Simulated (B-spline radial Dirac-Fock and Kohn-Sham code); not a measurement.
# Auger parameter of darmstadtium: the K level and its strongest K-LL line

Model: relaxed Dirac-Fock hole states (ΔSCF) with Breit and QED corrections and a finite nucleus. Program: a radial finite-basis atomic code. The modified Auger parameter α′ is the binding energy plus the kinetic energy of the Auger electron; it does not depend on the energy zero. For free ions it tends to fall with charge, since less charge screens the final holes.

```
species      configuration  binding 1s (eV)  Auger line  kinetic (eV)   α′ (eV)
     Ds  [Rn] 5f14 6d9 7s1         181686.5    L1L2 J=1      108648.1  290334.7
     Ds  [Rn] 5f14 6d8 7s2         181688.6    L1L2 J=1      108645.3  290333.9
   Ds⁵⁺      [Rn] 5f14 6d5         181753.4    L1L2 J=1      108575.3  290328.7
   Ds⁸⁺      [Rn] 5f14 6d2         181805.3    L1L2 J=1      108519.0  290324.3
```

Values without a named source are computed, but for edge energies of neutral atoms, which are taken from tables.

Run time: one of the runs behind this took 74 s (wall time) on one thread of Intel Xeon Platinum 8375C (Ice Lake). The host was shared with other jobs.
